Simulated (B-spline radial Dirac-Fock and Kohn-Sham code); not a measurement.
## K-line shifts caused by a second vacancy in Hs⁹⁸⁺

System: Hs⁹⁸⁺, [He] 2s2 2p6 (predicted ground configuration).

Level of theory: multi-electron Dirac-Fock with separately optimised hole states, Breit and Lamb-shift corrections added in first order; a radial B-spline solver. Each two-hole energy is an average over J within one jj subconfiguration, not an observable level; in light atoms, where LS coupling holds, the j-resolved values are not observed lines, and for a K spectator the Kα1 hypersatellite is nearly forbidden. Correlation energy is missing from these numbers.

Lines without a spectator: Kα2 (K-L2) 139949.9 eV, Kα1 (K-L3) 148940.1 eV. Shifts in eV with one spectator hole (a dash: not computed, or left out as unreliable):

```
spectator hole      Kα2      Kα1
        K (1s)  +1931.3  +2307.2
    L2 (2p1/2)   +319.2   +508.0
    L3 (2p3/2)   +132.1   +188.7
```
